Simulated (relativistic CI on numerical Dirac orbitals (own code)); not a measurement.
## Rn⁵¹⁺: sensitivity of the levels to the model

Base calculation: Dirac-Coulomb-Breit CI, orbitals from a KLI potential per configuration, QED by a radiative potential, unscaled Slater integrals.

Configurations in the expansion (outside the closed core [Ar] 3d10): 4s2 4p5, 4s 4p6, 4s2 4p4 4d, 4s2 4p4 4f, 4s 4p5 4d, 4s 4p5 4f, 4p6 4d, 4s2 4p3 4d 4f, 4s 4p4 4d2, 4p6 4f, 4s 4p4 4f2, 4p5 4d2, 4p4 4d3, 4p4 4d2 4f. Double excitations out of closed p, d and f shells are left out; levels of such configurations are missing from the list, as are those of other unlisted configurations, and high levels can miss mixing partners.

The lowest level and the first level of each name with at least 55 % of one term (blank where a level has no safe partner in the second run):

| Level | Base (eV) | Shift (eV) |
| --- | --- | --- |
| 4s2 4p5 2P°_3/2 | 0.000 | 0.000 |
| 4s2 4p4 4d 2D_3/2 | 208.276 | +1.679 |
| 4s2 4p5 2P°_1/2 | 209.887 | +0.746 |
| 4s2 4p4 4d 4F_9/2 | 236.953 | +1.683 |
| 4s2 4p4 4d 2P_1/2 | 240.688 | +5.399 |
| 4s 4p6 2S_1/2 | 347.541 | +13.244 |
| 4s2 4p4 4d 4D_1/2 | 393.779 | +2.420 |
| 4s2 4p4 4d 2G_7/2 | 406.317 | +2.649 |
| 4s2 4p4 4d 2G_9/2 | 449.500 | +2.486 |
| 4s2 4p4 4f 4D°_1/2 | 478.534 | +1.456 |
| 4s2 4p4 4f 4G°_11/2 | 491.277 | -1.316 |
| 4s2 4p4 4f 2F°_7/2 | 499.043 | -0.606 |
| 4s 4p5 4d 4P°_1/2 | 538.198 | -1.259 |
| 4s 4p5 4d 4P°_3/2 | 545.302 | -1.980 |

At this charge energies of transitions that change n are usually good to better than 1 %, and those within a shell (Δn = 0) to a few per cent.

(1) One thing was changed in a second run, which moved the levels as shown. Which?
A. configuration mixing switched off
B. QED terms removed
C. Breit term removed
D. non-relativistic limit

Answers

(1) A. Configuration mixing switched off. Without mixing, levels that were pushed by configurations of the same parity and J return to their single-configuration places.

LS names give the leading component of a level, which can be under half, so a name can repeat, a term be missing and a line seem to break the LS rules.

Time and hardware: two timed runs behind this took 1.4 s of wall time each, on one thread of Arm Neoverse V2. The hosts were shared with other jobs, which can slow a run.
